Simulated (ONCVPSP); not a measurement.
How hard is this Am ONCV potential?

```json
{
 "Element": "americium",
 "Generator": "ONCVPSP 4.0.1",
 "Type": "optimised norm-conserving Vanderbilt (ONCV)",
 "Functional": "PBE",
 "Relativity": "scalar-relativistic",
 "Frozen core": "[Xe] 4f14 5d10",
 "Valence charge": "17",
 "Reference configuration": "5f6.5 6s2 6p6 6d0.5 7s2",
 "Partial waves": "6s+7s: rc 2.20 bohr, ncon 4, nbas 7, qcut 6.6 1/bohr, 2 projectors; 6p: rc 1.85 bohr, ncon 4, nbas 8, qcut 4.4 1/bohr, 1 projector; 6d: rc 2.58 bohr, ncon 3, nbas 7, qcut 3.6 1/bohr, 1 projector; 5f: rc 1.50 bohr, ncon 3, nbas 8, qcut 9.3 1/bohr, 1 projector",
 "Local potential": "polynomial inside 1.15 bohr (lpopt 4, dvloc0 0 Ha)",
 "Core correction": "none"
}
```

For each optimised wave give the share of its norm inside rc, the residual kinetic energy above qcut (Ha) and the cutoffs (Ha) for errors of 10, 1, 0.1 and 0.01 mHa per electron.

| wave | norm inside rc | residual KE | 10 mHa | 1 mHa | 0.1 mHa | 0.01 mHa |
| --- | --- | --- | --- | --- | --- | --- |
| 6s | 0.954 | 1.9e-07 | 10.3 | 13.4 | 16.0 | 18.1 |
| 7s | 0.065 | 1.0e-07 | 8.3 | 12.4 | 15.5 | 18.0 |
| 6p | 0.630 | 4.8e-03 | 7.9 | 33.0 | 58.5 | 75.0 |
| 6d | 0.356 | 6.6e-05 | 3.6 | 5.0 | 6.5 | 11.5 |
| 5f | 0.704 | 1.7e-04 | 33.9 | 39.2 | 53.9 | 172.3 |

The occupied waves need 39 Ha and 58 Ha for 1 and 0.1 mHa. Note: ghosts flagged at negative energy: s at -62.1 eV, p at -14.5 eV; GHOST(+) flagged for d at 33.0 eV. A true bound ghost makes a file unfit for plane-wave use.

Run time: the ONCVPSP run behind this took 4.3 s (wall time) on one thread (processor not recorded).
